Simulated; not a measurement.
Calculated with an electronic-structure code (gas phase, PBE0-D4/def2-TZVP geometries, no zero-point term in ΔE). CCSD(T)/CBS is the MP2 limit (def2-TZVPP, def2-QZVPP) plus CCSD(T) − MP2 in def2-TZVPP, frozen cores. This one scheme is used for every species. Functionals use def2-TZVPP. HSE06 is defined as in plane-wave codes. For Se outer-core shells are correlated without core-valence functions, which leaves a few kJ/mol of doubt a bond. Scalar relativity is left out up to krypton. One conformer a species, not always the lowest.

Consider the formal exchange of groups at the Al–C bond: `O=[CH][AlH][C]#C[SeH]` + `OO` → `O=[CH][AlH][OH]` + `OC#C[SeH]`.

| level | ΔE (kJ/mol) | difference from CCSD(T)/CBS |
| --- | --- | --- |
| PBE0-D4 | -319.0 | -2.8 |
| ωB97M-V | -319.9 | -3.7 |
| PBE-QIDH | -331.7 | -15.5 |
| PBE | -306.7 | 9.5 |
| PBE0 | -320.8 | -4.6 |
| HSE06 | -320.1 | -3.9 |
| BHLYP | -333.9 | -17.7 |
| CCSD/def2-SVP | -320.8 | -4.6 |
| CCSD/def2-TZVPP | -318.9 | -2.7 |
| CCSD/CBS(def2) | -322.9 | -6.7 |
| CCSD(T)/CBS | -316.2 | 0 |

Largest T1 diagnostic among the species: 0.015.

From r2SCAN to r2SCAN0 (25 % exact exchange), in def2-TZVPP and without D4, ΔE moves by −13.6 kJ/mol. Leaving LDA and LC-ωPBE aside and taking each functional with its dispersion term where it has one, the values, not all of them listed here, spread over 35.7 kJ/mol, from PBE-QIDH to revPBE-D4. LDA lies −28.8 kJ/mol from PBE without D4.

CCSD(T)/CBS has its own doubt, a few kJ/mol and more with outer-core shells, so smaller differences from it don't rank the levels.

Wall-clock times of runs on species here (4 to 9 atoms): revPBE-D4/def2-TZVPP single point (4 runs), 0.45 to 2.2 s each on 2 to 4 threads; CCSD(T)/def2-SVP single point (4 runs), 0.2 to 11 s each on 2 to 4 threads; CCSD(T)/def2-QZVPP single point, 10 s on 2 threads; PBE0-D4/def2-TZVP vibrational analysis (4 runs), 4 s to 3 min each on 2 to 4 threads. They ran on various AMD EPYC and Arm Neoverse processors (where recorded). Some hosts were shared, so the times are rough. The program was a development build.
